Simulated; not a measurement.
Reactions of `CC#C[SiH3]`.

Calculated with an electronic-structure code (gas phase, PBE0-D4/def2-TZVP geometries, no zero-point term in ΔE). CCSD(T)/CBS adds triple-zeta CCSD(T) − MP2 to the extrapolated MP2 energy (def2 sets, frozen cores). This one scheme is used for every species. Double bonds are as drawn, so ΔE can hold a change between cis and trans. DFT in def2-TZVPP. Each species was taken in one conformer, which may not be the lowest.

```json
{"reaction": "`CC#C[SiH3]` + `O[SiH](O)[SiH3]` → `O[SiH]([SiH3])O[SiH3]` + `C#CC`", "CCSD(T)/CBS(def2) (eV)": "-0.64"}
{"reaction": "`CC#C[SiH3]` + `C[NH][AlH][F]` → `C[N]([SiH3])[AlH][F]` + `C#CC`", "CCSD(T)/CBS(def2) (eV)": "-0.11"}
{"reaction": "`CC#C[SiH3]` + H–F → `FC#C[SiH3]` + CH₄", "CCSD(T)/CBS(def2) (eV)": "?"}
{"reaction": "`CC#C[SiH3]` + CH₃NH₂ → `CNC` + `C#C[SiH3]`", "CCSD(T)/CBS(def2) (eV)": "0.54"}
{"reaction": "`CC#C[SiH3]` + H₂O → `OC#C[SiH3]` + CH₄", "CCSD(T)/CBS(def2) (eV)": "0.76"}
{"reaction": "`CC#C[SiH3]` + `B/C=C/O` → `B/C=C(\\C)O` + `C#C[SiH3]`", "CCSD(T)/CBS(def2) (eV)": "0.14"}
{"reaction": "`CC#C[SiH3]` + `C/C=C\\F` → `C/C([SiH3])=C\\F` + `C#CC`", "CCSD(T)/CBS(def2) (eV)": "0.36"}
{"reaction": "`CC#C[SiH3]` + `O[SiH2]F` → `O[SiH](F)[SiH3]` + `C#CC`", "CCSD(T)/CBS(def2) (eV)": "0.52"}
{"reaction": "`CC#C[SiH3]` + `F[SiH](F)S` → `F[SiH](F)S[SiH3]` + `C#CC`", "CCSD(T)/CBS(def2) (eV)": "?"}
{"reaction": "`CC#C[SiH3]` + CH₃OH → `CC#COC` + SiH₄", "CCSD(T)/CBS(def2) (eV)": "?"}
```

Fill in the missing values. (Estimate.)

Computed: `CC#C[SiH3]` + H–F → `FC#C[SiH3]` + CH₄: +1.21 eV; `CC#C[SiH3]` + `F[SiH](F)S` → `F[SiH](F)S[SiH3]` + `C#CC`: -0.24 eV; `CC#C[SiH3]` + CH₃OH → `CC#COC` + SiH₄: +1.37 eV.

Largest T1 diagnostic: 0.013, for `B/C=C/O`.

Wall-clock times of runs on species here (2 to 13 atoms): PBE0-D4/def2-TZVPP single point (25 runs), 0.15 to 10 s each on 2 to 4 threads; PBE0-D4/def2-TZVP vibrational analysis (18 runs), 0.8 s to 5 min each on 2 to 4 threads, plus one NVIDIA H100 GPU for 2 of the runs. They ran on various AMD EPYC and Arm Neoverse processors (where recorded). Some hosts and some GPUs were shared, and the program was a development build.
